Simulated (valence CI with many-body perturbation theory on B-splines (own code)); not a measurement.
E1 transitions of Bh⁹³⁺

Calculated by relativistic CI+MBPT: four valence electrons over a frozen Dirac-Fock core [Ne], radial functions for each j: 11 s, 11 p, 9 d, 7 f, 5 g, 2 h, 1 i, with the one-electron correlation potential Σ1 (screened to all orders), the two-electron term Σ2, the three-electron term Σ3, Breit, model QED; selected single and double excitations, second order for the rest (own B-spline code, finite nucleus).

No measured spectrum was set against this ion. As an estimate, large intervals hold to a few tenths of a per cent, small ones and those within an open d or f shell to about a per cent.

Lines 151 to 200 of 274 in falling wavelength, among levels below 5958.5 eV, chosen from the strongest by gf and those to the six lowest levels. Wavelengths and rates use the calculated energies. Electric multipoles are in the length gauge, E1 and E2 with the static RPA response of the core. Weak lines are less certain than strong ones. Lines between different terms over intervals too small for the method are left out, as are lines whose strength nearly cancels. The highest levels of a list are the least certain.

Levels are named by their leading jj configuration (3d3/2^4 stands for four electrons in 3d with j = 3/2), which in mixed levels can hold well under half, so a name can repeat and another be missing. Letters in brackets count levels of one name in rising energy.

```
λ vac (Å)                           Upper                   Lower   A (s⁻¹)  log gf  Branch %
    4.659           (3p1/2^2 3p3/2^2) J=0  (3s 3p1/2^2 3p3/2) J=1  2.63e+13   -1.07      97.7
    4.655  (3s 3p1/2 3p3/2 3d5/2) J=3 [d]  (3s^2 3p1/2 3d5/2) J=3  2.60e+13   -0.23      36.8
    4.655      (3s 3p1/2 3p3/2^2) J=1 [a]  (3s^2 3p1/2 3p3/2) J=1  2.21e+13   -0.67      98.6
    4.654  (3s 3p1/2 3p3/2 3d3/2) J=3 [b]  (3s^2 3p1/2 3d3/2) J=2  3.43e+13   -0.11      36.4
    4.652  (3s 3p1/2 3p3/2 3d5/2) J=2 [c]  (3s^2 3p1/2 3d5/2) J=2  7.36e+12   -0.92      58.9
    4.648  (3s 3p1/2 3p3/2 3d3/2) J=2 [b]  (3s 3p1/2^2 3p3/2) J=2  2.18e+12   -1.45       9.1
    4.647  (3s 3p1/2 3p3/2 3d5/2) J=3 [d]  (3s^2 3p1/2 3d5/2) J=2  4.15e+13   -0.03      58.8
    4.646       (3p1/2^2 3p3/2 3d3/2) J=1  (3s 3p1/2^2 3d3/2) J=1  9.08e+12   -1.05      46.0
    4.646  (3s 3p1/2 3p3/2 3d5/2) J=1 [c]  (3s^2 3p1/2 3d5/2) J=2  4.90e+12   -1.32      62.9
    4.639  (3s 3p1/2 3p3/2 3d3/2) J=1 [b]  (3s^2 3p1/2 3d3/2) J=2  3.30e+13   -0.50      32.7
    4.636       (3p1/2^2 3p3/2 3d3/2) J=3  (3s 3p1/2^2 3d3/2) J=2  9.86e+13    0.35      99.5
    4.634  (3s 3p1/2 3p3/2 3d3/2) J=3 [c]  (3s^2 3p1/2 3d3/2) J=2  7.13e+13    0.21      73.4
    4.632  (3s 3p1/2 3p3/2 3d3/2) J=1 [b]  (3s 3p1/2^2 3p3/2) J=1  4.80e+12   -1.33       4.8
    4.631      (3s 3p1/2 3p3/2^2) J=1 [b]  (3s^2 3p1/2 3p3/2) J=2  9.99e+13   -0.02      81.3
    4.630  (3s 3p1/2 3p3/2 3d3/2) J=1 [c]  (3s^2 3p1/2 3d3/2) J=2  7.94e+13   -0.12      77.3
    4.623  (3s 3p1/2 3p3/2 3d3/2) J=1 [c]  (3s 3p1/2^2 3p3/2) J=1  6.30e+10   -3.22       0.1
    4.623  (3s 3p1/2 3p3/2 3d5/2) J=2 [d]  (3s^2 3p1/2 3d5/2) J=3  7.93e+13    0.10      75.7
    4.622  (3s 3p1/2 3p3/2 3d3/2) J=2 [c]  (3s 3p1/2^2 3p3/2) J=2  8.80e+12   -0.85      23.2
    4.615  (3s 3p1/2 3p3/2 3d5/2) J=2 [d]  (3s^2 3p1/2 3d5/2) J=2  2.16e+13   -0.46      20.6
    4.614  (3s 3p1/2 3p3/2 3d3/2) J=2 [d]  (3s^2 3p1/2 3d3/2) J=2  2.84e+13   -0.34      19.4
    4.609      (3s 3p1/2 3p3/2^2) J=1 [b]  (3s^2 3p1/2 3p3/2) J=1  2.27e+13   -0.66      18.5
    4.608  (3s 3p1/2 3p3/2 3d3/2) J=2 [d]  (3s 3p1/2^2 3p3/2) J=1  5.29e+12   -1.08       3.6
    4.605  (3s 3p1/2 3p3/2 3d3/2) J=2 [f]  (3s^2 3p1/2 3d3/2) J=1  2.18e+14    0.54      74.7
    4.591  (3s 3p1/2 3p3/2 3d3/2) J=3 [b]  (3s 3p1/2^2 3p3/2) J=2  5.98e+13    0.12      63.4
    4.586          (3s^2 3p3/2 3d3/2) J=3  (3s^2 3p1/2 3p3/2) J=2  8.16e+13    0.26      99.9
    4.576  (3s 3p1/2 3p3/2 3d3/2) J=1 [b]  (3s 3p1/2^2 3p3/2) J=2  6.28e+13   -0.23      62.1
    4.571  (3s 3p1/2 3p3/2 3d3/2) J=3 [c]  (3s 3p1/2^2 3p3/2) J=2  2.56e+13   -0.25      26.4
    4.568  (3s 3p1/2 3p3/2 3d3/2) J=1 [c]  (3s 3p1/2^2 3p3/2) J=2  2.30e+13   -0.67      22.4
    4.566      (3s 3p1/2 3d3/2^2) J=1 [a]  (3s 3p1/2^2 3d3/2) J=2  6.11e+13   -0.24      54.2
    4.562          (3s^2 3d3/2 3d5/2) J=3  (3s^2 3p1/2 3d5/2) J=3  1.12e+14    0.39      66.7
    4.561  (3s 3p1/2 3p3/2 3d3/2) J=2 [e]  (3s^2 3p1/2 3d3/2) J=2  5.66e+13   -0.05      29.1
    4.554          (3s^2 3d3/2 3d5/2) J=3  (3s^2 3p1/2 3d5/2) J=2  5.31e+13    0.06      31.7
    4.554  (3s 3p1/2 3p3/2 3d3/2) J=2 [e]  (3s 3p1/2^2 3p3/2) J=1  4.75e+13   -0.13      24.4
    4.552  (3s 3p1/2 3p3/2 3d3/2) J=2 [d]  (3s 3p1/2^2 3p3/2) J=2  1.02e+14    0.20      69.7
    4.549          (3s^2 3p3/2 3d3/2) J=1  (3s^2 3p1/2 3p3/2) J=2  1.01e+13   -1.03       5.7
    4.547  (3s 3p1/2 3p3/2 3d3/2) J=1 [d]  (3s^2 3p1/2 3d3/2) J=2  1.23e+12   -1.94       0.6
    4.546          (3s^2 3d3/2 3d5/2) J=4  (3s^2 3p1/2 3d5/2) J=3  1.39e+14    0.59      98.3
    4.544      (3s 3p1/2 3d3/2^2) J=1 [a]  (3s 3p1/2^2 3d3/2) J=1  5.14e+13   -0.32      45.6
    4.543          (3s^2 3p3/2 3d3/2) J=2  (3s^2 3p1/2 3p3/2) J=2  1.62e+14    0.40      75.7
    4.543      (3s 3p1/2 3d3/2^2) J=1 [b]  (3s 3p1/2^2 3d3/2) J=2  2.17e+13   -0.70      14.1
    4.540  (3s 3p1/2 3p3/2 3d3/2) J=1 [d]  (3s 3p1/2^2 3p3/2) J=1  1.86e+14    0.24      92.7
    4.539          (3s^2 3d3/2 3d5/2) J=2  (3s^2 3p1/2 3d5/2) J=3  3.95e+13   -0.21      23.4
    4.538          (3s 3p1/2 3d3/2^2) J=0  (3s 3p1/2^2 3d3/2) J=1  1.47e+14   -0.34      99.9
    4.537          (3s^2 3d3/2^2) J=0 [b]  (3s^2 3p1/2 3d3/2) J=1  3.18e+14   -0.01      99.6
    4.532      (3s 3p1/2 3d3/2^2) J=2 [b]  (3s 3p1/2^2 3d3/2) J=2  1.62e+14    0.40      81.9
    4.532          (3s^2 3d3/2 3d5/2) J=2  (3s^2 3p1/2 3d5/2) J=2  1.27e+14    0.29      74.9
    4.530          (3s^2 3d3/2^2) J=0 [a]  (3s 3p1/2^2 3p3/2) J=1  1.31e+14   -0.40      82.8
    4.529          (3s^2 3p3/2 3d3/2) J=0  (3s^2 3p1/2 3p3/2) J=1  1.35e+14   -0.38      99.9
    4.528          (3s^2 3p3/2 3d3/2) J=1  (3s^2 3p1/2 3p3/2) J=1  1.68e+14    0.19      94.3
    4.523          (3s^2 3p3/2 3d3/2) J=2  (3s^2 3p1/2 3p3/2) J=1  5.18e+13   -0.10      24.2
```

Timing: the calculation behind this needed 3.2 min of wall time on one thread of Arm Neoverse V2. The host was shared, so the time is rough.
